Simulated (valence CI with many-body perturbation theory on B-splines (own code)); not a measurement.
## E1 line list for At⁷⁰⁺

Calculated by relativistic CI+MBPT: five valence electrons over a frozen Dirac-Fock core [Ne], radial functions for each j: 9 s, 9 p, 8 d, 6 f, 3 g, 1 h, with the one-electron correlation potential Σ1, the two-electron term Σ2, the three-electron term Σ3, Breit, model QED; selected CI, second order for the rest (own B-spline code, finite nucleus).

No measured spectrum was set against this ion. As an estimate, large intervals hold to a few tenths of a per cent, small ones and those within an open d or f shell to about a per cent. Among the levels kept, up to 610 cm⁻¹ of a level comes from second order outside the variational space, and about a tenth of that is noise between levels of different J, which matters for small intervals.

Lines 101 to 150 of 217 in falling wavelength, among levels below 1469.0 eV, chosen from the strongest by gf and those to the six lowest levels. Wavelengths and rates use the calculated energies. Electric multipoles are in the length gauge, E1 and E2 with the static RPA response of the core. Weak lines are less certain than strong ones. Lines between different terms over intervals too small for the method are left out, as are lines whose strength nearly cancels. The highest levels of a list are the least certain.

Levels are named by their leading jj configuration (3d3/2^4 stands for four electrons in 3d with j = 3/2), which in mixed levels can hold well under half, so a name can repeat and another be missing. Letters in brackets count levels of one name in rising energy.

```tsv
λ vac (Å)	Upper	Lower	A (s⁻¹)	S (a.u.)
38.51	(3s^2 3p1/2 3p3/2 3d3/2) J=5/2 [b]	(3s^2 3p1/2 3p3/2^2) J=3/2	5.63e+08	9.52e-05
38.11	(3s^2 3p1/2 3p3/2 3d3/2) J=3/2 [b]	(3s^2 3p1/2 3p3/2^2) J=5/2	4.72e+09	5.16e-04
36.87	(3s^2 3p1/2 3p3/2 3d3/2) J=1/2 [b]	(3s^2 3p1/2 3p3/2^2) J=3/2	1.29e+10	6.37e-04
36.59	(3s^2 3p1/2 3p3/2 3d3/2) J=3/2 [b]	(3s^2 3p1/2 3p3/2^2) J=3/2	4.22e+08	4.08e-05
35.28	(3s 3p1/2^2 3p3/2 3d5/2) J=7/2 [a]	(3s^2 3p1/2 3p3/2 3d3/2) J=5/2 [b]	7.26e+09	1.26e-03
34.83	(3s^2 3p1/2 3d3/2 3d5/2) J=7/2 [b]	(3s^2 3p1/2 3p3/2 3d5/2) J=7/2 [a]	8.31e+09	1.39e-03
33.62	(3s 3p1/2^2 3p3/2 3d5/2) J=1/2	(3s^2 3p1/2 3p3/2 3d3/2) J=1/2 [b]	2.53e+10	9.47e-04
33.48	(3s 3p1/2^2 3p3/2 3d5/2) J=7/2 [b]	(3s^2 3p1/2 3p3/2 3d3/2) J=5/2 [b]	1.19e+10	1.76e-03
30.56	(3s^2 3p1/2 3p3/2^2) J=3/2	(3s^2 3p1/2^2 3d3/2) J=3/2	1.15e+03	6.46e-11
30.25	(3s^2 3p1/2 3p3/2 3d5/2) J=3/2 [a]	(3s^2 3p1/2 3p3/2^2) J=1/2	3.97e+09	2.17e-04
30.08	(3s^2 3p1/2 3p3/2 3d5/2) J=7/2 [a]	(3s^2 3p1/2 3p3/2^2) J=5/2	2.01e+09	2.16e-04
29.58	(3s^2 3p1/2 3p3/2^2) J=5/2	(3s^2 3p1/2^2 3d3/2) J=3/2	1.07e+09	8.16e-05
29.44	(3s 3p1/2^2 3p3/2 3d5/2) J=3/2 [a]	(3s 3p1/2^2 3p3/2^2) J=1/2	3.75e+10	1.89e-03
29.09	(3s 3p1/2^2 3p3/2 3d5/2) J=3/2 [a]	(3s 3p1/2^2 3p3/2^2) J=3/2	1.53e+11	7.45e-03
28.94	(3s^2 3p1/2 3p3/2 3d5/2) J=3/2 [a]	(3s^2 3p1/2 3p3/2^2) J=5/2	4.38e+10	2.10e-03
28.70	(3s 3p1/2^2 3p3/2 3d5/2) J=5/2 [b]	(3s^2 3p1/2 3p3/2 3d3/2) J=3/2 [a]	2.64e+10	1.85e-03
28.67	(3s^2 3p1/2 3p3/2 3d5/2) J=5/2 [a]	(3s^2 3p1/2 3p3/2^2) J=5/2	2.21e+11	1.54e-02
28.53	(3s^2 3p1/2 3d3/2 3d5/2) J=7/2 [a]	(3s^2 3p1/2 3p3/2 3d3/2) J=7/2	1.18e+11	1.08e-02
28.33	(3s 3p1/2^2 3p3/2 3d5/2) J=5/2 [b]	(3s^2 3p1/2 3p3/2 3d3/2) J=5/2 [a]	1.80e+10	1.21e-03
28.32	(3s^2 3p1/2 3p3/2^2) J=1/2	(3s^2 3p1/2^2 3d3/2) J=3/2	4.40e+07	9.87e-07
28.23	(3s^2 3p1/2 3d3/2 3d5/2) J=5/2 [b]	(3s^2 3p1/2 3p3/2 3d3/2) J=3/2 [b]	4.79e+11	3.19e-02
28.20	(3s^2 3p1/2 3d3/2 3d5/2) J=5/2 [a]	(3s^2 3p1/2 3p3/2 3d3/2) J=7/2	3.29e+10	2.18e-03
28.06	(3s^2 3p1/2 3p3/2 3d5/2) J=3/2 [a]	(3s^2 3p1/2 3p3/2^2) J=3/2	3.48e+11	1.52e-02
27.82	(3s 3p1/2^2 3p3/2 3d5/2) J=5/2 [a]	(3s 3p1/2^2 3p3/2^2) J=5/2	3.72e+11	2.37e-02
27.81	(3s^2 3p1/2^2 3d5/2) J=5/2	(3s^2 3p1/2^2 3p3/2) J=3/2	5.21e+11	3.32e-02
27.80	(3s^2 3p1/2 3p3/2 3d5/2) J=5/2 [a]	(3s^2 3p1/2 3p3/2^2) J=3/2	1.31e+11	8.32e-03
27.66	(3s 3p1/2^2 3p3/2 3d5/2) J=1/2	(3s 3p1/2^2 3p3/2^2) J=1/2	5.68e+11	1.19e-02
27.65	(3s^2 3p1/2 3d3/2 3d5/2) J=5/2 [a]	(3s^2 3p1/2 3p3/2 3d3/2) J=3/2 [a]	3.53e+11	2.21e-02
27.64	(3s^2 3p1/2 3p3/2 3d5/2) J=3/2 [b]	(3s^2 3p1/2 3p3/2^2) J=1/2	5.39e+11	2.24e-02
27.62	(3s^2 3p1/2 3d3/2 3d5/2) J=7/2 [a]	(3s^2 3p1/2 3p3/2 3d3/2) J=5/2 [a]	4.48e+11	3.72e-02
27.50	(3s^2 3p1/2 3d3/2 3d5/2) J=9/2	(3s^2 3p1/2 3p3/2 3d3/2) J=7/2	5.73e+11	5.88e-02
27.39	(3s^2 3p1/2 3p3/2 3d5/2) J=1/2	(3s^2 3p1/2 3p3/2^2) J=1/2	7.63e+11	1.55e-02
27.35	(3s 3p1/2^2 3p3/2 3d5/2) J=1/2	(3s 3p1/2^2 3p3/2^2) J=3/2	4.42e+10	8.93e-04
27.34	(3s^2 3p1/2 3p3/2 3d5/2) J=5/2 [b]	(3s^2 3p1/2 3p3/2^2) J=5/2	2.29e+11	1.38e-02
27.32	(3s 3p1/2^2 3p3/2 3d5/2) J=7/2 [a]	(3s 3p1/2^2 3p3/2^2) J=5/2	5.74e+11	4.62e-02
27.31	(3s^2 3p1/2 3d3/2 3d5/2) J=5/2 [a]	(3s^2 3p1/2 3p3/2 3d3/2) J=5/2 [a]	2.67e+11	1.61e-02
27.26	(3s 3p1/2^2 3p3/2 3d5/2) J=3/2 [b]	(3s 3p1/2^2 3p3/2^2) J=1/2	4.33e+11	1.73e-02
27.21	(3s^2 3p1/2 3d3/2 3d5/2) J=3/2	(3s^2 3p1/2 3p3/2 3d3/2) J=3/2 [a]	3.83e+11	1.52e-02
27.18	(3s^2 3p1/2 3d3/2 3d5/2) J=5/2 [b]	(3s^2 3p1/2 3p3/2 3d3/2) J=5/2 [b]	7.00e+10	4.16e-03
27.15	(3s^2 3p1/2 3d3/2 3d5/2) J=3/2	(3s^2 3p1/2 3p3/2 3d3/2) J=1/2 [a]	2.42e+11	9.57e-03
27.15	(3s 3p1/2^2 3p3/2 3d5/2) J=5/2 [b]	(3s 3p1/2^2 3p3/2^2) J=3/2	8.19e+11	4.85e-02
27.15	(3s^2 3p1/2 3p3/2 3d5/2) J=7/2 [b]	(3s^2 3p1/2 3p3/2^2) J=5/2	9.60e+11	7.58e-02
27.04	(3s 3p1/2^2 3p3/2 3d5/2) J=3/2 [a]	(3s 3p1/2^2 3p3/2^2) J=5/2	9.59e+10	3.74e-03
27.01	(3s^2 3p1/2 3d3/2 3d5/2) J=1/2	(3s^2 3p1/2 3p3/2 3d3/2) J=3/2 [a]	1.59e+11	3.09e-03
26.97	(3s^2 3p1/2 3d3/2 3d5/2) J=7/2 [b]	(3s^2 3p1/2 3p3/2 3d3/2) J=5/2 [b]	6.52e+11	5.05e-02
26.96	(3s 3p1/2^2 3p3/2 3d5/2) J=3/2 [b]	(3s 3p1/2^2 3p3/2^2) J=3/2	6.69e+10	2.59e-03
26.95	(3s^2 3p1/2 3d3/2 3d5/2) J=1/2	(3s^2 3p1/2 3p3/2 3d3/2) J=1/2 [a]	6.01e+11	1.16e-02
26.89	(3s^2 3p1/2 3d3/2 3d5/2) J=3/2	(3s^2 3p1/2 3p3/2 3d3/2) J=5/2 [a]	8.88e+10	3.41e-03
26.55	(3s^2 3p1/2 3p3/2 3d5/2) J=5/2 [b]	(3s^2 3p1/2 3p3/2^2) J=3/2	1.07e+12	5.91e-02
26.54	(3s^2 3p1/2 3p3/2 3d5/2) J=3/2 [b]	(3s^2 3p1/2 3p3/2^2) J=5/2	1.05e+11	3.88e-03
```

Run time: the calculation behind this took 3 min on one thread of Arm Neoverse V2. The host was shared with other jobs, which can slow a run.
